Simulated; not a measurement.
Other settings, tried on C₁₂H₈I₂ (relaxed from a model of dibenziodolium iodide, whose bonding it doesn't keep).

```yaml
crystal:
  periodic: [false, false, false]
  atoms:
    - {symbol: I, position_ang: [-2.836273, -1.228229, -0.302117]}
    - {symbol: C, position_ang: [-0.516121, 3.206644, -1.465612]}
    - {symbol: C, position_ang: [-0.115203, 2.128824, -2.259347]}
    - {symbol: C, position_ang: [0.089005, 0.877719, -1.677264]}
    - {symbol: C, position_ang: [-0.104248, 0.673300, -0.299553]}
    - {symbol: C, position_ang: [-0.502943, 1.774027, 0.478555]}
    - {symbol: C, position_ang: [-0.711395, 3.033004, -0.093483]}
    - {symbol: I, position_ang: [-0.811996, 1.553090, 2.563233]}
    - {symbol: C, position_ang: [-0.872960, -1.653073, 0.372000]}
    - {symbol: C, position_ang: [-0.615801, -2.915440, 0.916049]}
    - {symbol: C, position_ang: [0.668685, -3.219632, 1.372697]}
    - {symbol: C, position_ang: [1.688519, -2.268474, 1.284254]}
    - {symbol: C, position_ang: [1.419210, -1.012031, 0.741447]}
    - {symbol: C, position_ang: [0.134290, -0.676857, 0.279084]}
    - {symbol: H, position_ang: [-0.680860, 4.192015, -1.911084]}
    - {symbol: H, position_ang: [0.038643, 2.261601, -3.333818]}
    - {symbol: H, position_ang: [0.397968, 0.025702, -2.290571]}
    - {symbol: H, position_ang: [-1.024420, 3.872777, 0.531024]}
    - {symbol: H, position_ang: [-1.416088, -3.655939, 0.982947]}
    - {symbol: H, position_ang: [0.867337, -4.207301, 1.798843]}
    - {symbol: H, position_ang: [2.695444, -2.503892, 1.639818]}
    - {symbol: H, position_ang: [2.209214, -0.257843, 0.672889]}
basis:
  gaussian: {orbitals: def2-SVP}
magnetization: {spin_polarized: true, initial_magnetization: 0}
hamiltonian: {xc: {name: PBE}, dispersion: d4}
output: {forces: true}
```

```sh
$ dft run in.yaml --threads 4 --pin off --events-out ev --progress --plain --max-ram 6963MiB
```

Shortened log:

```
Functional definition: PBE
2992 factors; their error is unknown
mean field evaluation 1: about -28717.4255 eV, gradient 7.3e1 eV
mean field evaluation 2: about -28595.5303 eV, gradient 1.5e2 eV
mean field evaluation 4: about -28743.7518 eV, gradient 3.5e1 eV
mean field evaluation 8: about -28750.2624 eV, gradient 4.0e-1 eV
mean field evaluation 16: about -28750.1055 eV, gradient 2.1e-3 eV
mean field -28750.10546221 eV, -1056.5468882147 hartree, gradient 3.1e-6 eV, S^2 0.000000; 0 other end points of the search recorded, 0 dependent functions left out
reference -28750.10551017 eV, -1056.5468899774 hartree; 65, 65 occupied and 195, 195 virtual orbitals, 2992 factors
Total energy: -28751.16343914 eV, -1056.5857681499 hartree
Atom 0 at    -2.836273    -1.228229    -0.302117 Å, force    -0.066139     0.038355    -0.025660 eV/Å
Atom 1 at    -0.516121     3.206644    -1.465612 Å, force    -0.018336     0.036347    -0.019591 eV/Å
Atom 2 at    -0.115203     2.128824    -2.259347 Å, force     0.015759     0.004201    -0.047184 eV/Å
Atom 3 at     0.089005     0.877719    -1.677264 Å, force     0.006310    -0.033929    -0.006882 eV/Å
Atom 4 at    -0.104248     0.673300    -0.299553 Å, force     0.007105    -0.148579     0.042715 eV/Å
Atom 5 at    -0.502943     1.774027     0.478555 Å, force    -0.024467    -0.022158     0.186645 eV/Å
Atom 6 at    -0.711395     3.033004    -0.093483 Å, force    -0.003888     0.019760     0.010273 eV/Å
Atom 7 at    -0.811996     1.553090     2.563233 Å, force    -0.013307    -0.035413     0.070185 eV/Å
Atom 8 at    -0.872960    -1.653073     0.372000 Å, force    -0.173970     0.049315    -0.052947 eV/Å
Atom 9 at    -0.615801    -2.915440     0.916049 Å, force    -0.016584    -0.017656     0.002208 eV/Å
Atom 10 at     0.668685    -3.219632     1.372697 Å, force     0.009691    -0.036655     0.019806 eV/Å
Atom 11 at     1.688519    -2.268474     1.284254 Å, force     0.045417    -0.008294     0.013293 eV/Å
Atom 12 at     1.419210    -1.012031     0.741447 Å, force     0.015909     0.029220    -0.009976 eV/Å
Atom 13 at     0.134290    -0.676857     0.279084 Å, force    -0.014921     0.145944    -0.040437 eV/Å
Atom 14 at    -0.680860     4.192015    -1.911084 Å, force    -0.033592     0.211639    -0.096698 eV/Å
Atom 15 at     0.038643     2.261601    -3.333818 Å, force     0.032299     0.028704    -0.228146 eV/Å
Atom 16 at     0.397968     0.025702    -2.290571 Å, force     0.059923    -0.166549    -0.120341 eV/Å
Atom 17 at    -1.024420     3.872777     0.531024 Å, force    -0.065967     0.180841     0.136428 eV/Å
Atom 18 at    -1.416088    -3.655939     0.982947 Å, force    -0.172728    -0.159148     0.010415 eV/Å
Atom 19 at     0.867337    -4.207301     1.798843 Å, force     0.044130    -0.212011     0.090830 eV/Å
Atom 20 at     2.695444    -2.503892     1.639818 Å, force     0.213959    -0.051141     0.076407 eV/Å
Atom 21 at     2.209214    -0.257843     0.672889 Å, force     0.153398     0.147206    -0.011343 eV/Å
Dipole moment:     0.276125    -0.024263    -0.170644 e Å
```

Hardware: 4 threads of Arm Neoverse V2 on a shared host. Wall time 14 s.

In the def2 sets I takes a core potential; there is no spin–orbit coupling.
